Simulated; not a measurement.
Compare A (`C[Si]1([AlH2])CC1`) with its isomer B (`CC1[CH2][AlH][SiH2]1`).

Program: an electronic-structure code. Geometries: PBE0-D4/def2-TZVP. ΔE: electronic, gas phase. CBS: MP2 limit from def2 TZ/QZ plus the TZ coupled-cluster correction, frozen cores. Functionals use def2-TZVPP. B3LYP here is the variant with VWN-RPA as its local correlation; programs differ in this.

Task: Which is lower in electronic energy at CCSD(T)/CBS, and by how much? (An estimate is asked.)

Result: Computed: B, by 1.4 kcal/mol.

Task: Give E(B) − E(A) in kcal/mol with PBE-D4, PBE0-D4, B2PLYP, CCSD/def2-TZVPP, B3LYP-D4, CCSD(T)/def2-TZVPP, r2SCAN-D4. (Estimate.)

Result: the program gave: PBE-D4 0.3, PBE0-D4 -0.8, B2PLYP -0.1, CCSD/def2-TZVPP -1.7, B3LYP-D4 -0.3, CCSD(T)/def2-TZVPP -1.4, r2SCAN-D4 1.1. The order is the other way round with PBE-D4, r2SCAN-D4.

Largest T1 diagnostic: 0.012.

From PBE to PBE0 (25 % exact exchange), in def2-TZVPP and without D4, E(B) − E(A) moves by −1.2 kcal/mol. The D4 term adds −1.1 kcal/mol with B3LYP and −0.5 kcal/mol with PBE0; it sums over pairs of atoms, weighted by their polarisabilities, and B3LYP, whose exchange is more repulsive, gets the larger term.

Wall times of runs on species here (14 atoms): PBE-D4/def2-TZVPP single point (2 runs), 3.1 to 3.8 s each; CCSD(T)/def2-TZVPP single point (2 runs), 11 to 16 min each. They ran on 4 threads of Arm Neoverse V1 or Arm Neoverse V2. The hosts were shared with other jobs. The program was a development build.
